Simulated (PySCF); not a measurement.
# ¹⁹F chemical shifts

[PySCF: structure optimised with GFN2-xTB; GIAO PBE0/pcSseg-1 shieldings; no solvent model; one conformer; fast rotation and ring inversion assumed for equivalent nuclei; non-relativistic Hamiltonian]

Shieldings were converted by a linear fit to measured shifts: ¹⁹F: δ = 146.13 − 0.903σ +14.6 on sp3 carbon (rms 6.0 ppm, 223 shifts, 7.0 ppm with the 5 outliers that the fit left out vs CFCl3, solution or neat liquid). A few per cent of atoms miss by over 2 rms, more outside the fitted compound classes.

(1) Give the ¹⁹F shifts of `FC(F)=C(F)[C@@H]([SiH3])C[SiH3]`, `C=CC1=C(F)[Si@H](OC)C1`, `C=C[SiH2]C[SiH2]C(F)(F)F`, `Fc1cc[nH]c1`.

(2) Match the shifts -64.8, -90.4, -164.4, -219.1 ppm to `CO[C@H](CF)C(N)=O`, `C=CC1=C(F)[Si@H](OC)C1`, `FC(F)(F)[C@@H]1CC[SiH2][SiH2]1`, `C[SiH](C)c1occc1F`.

Results:

(1) 
```
                                                       compound                   environment  δ (ppm)
[F:1][C:2]([F:3])=[C:4]([F:5])[C@@H:6]([SiH3:7])[CH2:8][SiH3:9]          F1: vinylic fluorine   -107.8
[F:1][C:2]([F:3])=[C:4]([F:5])[C@@H:6]([SiH3:7])[CH2:8][SiH3:9]          F3: vinylic fluorine   -121.2
[F:1][C:2]([F:3])=[C:4]([F:5])[C@@H:6]([SiH3:7])[CH2:8][SiH3:9]          F5: vinylic fluorine   -185.4
                                         C=CC1=C(F)[Si@H](OC)C1              vinylic fluorine    -90.4
                                       C=C[SiH2]C[SiH2]C(F)(F)F  fluorine of a CF3 group (×3)    -57.7
                                                    Fc1cc[nH]c1                 aryl fluorine   -169.7
```

(2) -64.8: FC(F)(F)[C@@H]1CC[SiH2][SiH2]1 (fluorine of a CF3 group); -90.4: C=CC1=C(F)[Si@H](OC)C1 (vinylic fluorine); -164.4: C[SiH](C)c1occc1F (aryl fluorine); -219.1: CO[C@H](CF)C(N)=O (fluorine on an sp3 carbon).

Time and hardware: 8 timed runs behind this (PBE0/pcSseg-1 NMR shielding; inputs of 10 to 18 atoms) needed 9.6 s to 2.7 min of wall time each (median 93 s), on one thread of various Arm Neoverse and Intel Xeon processors (where recorded). Some hosts were shared with other jobs, which can slow a run.
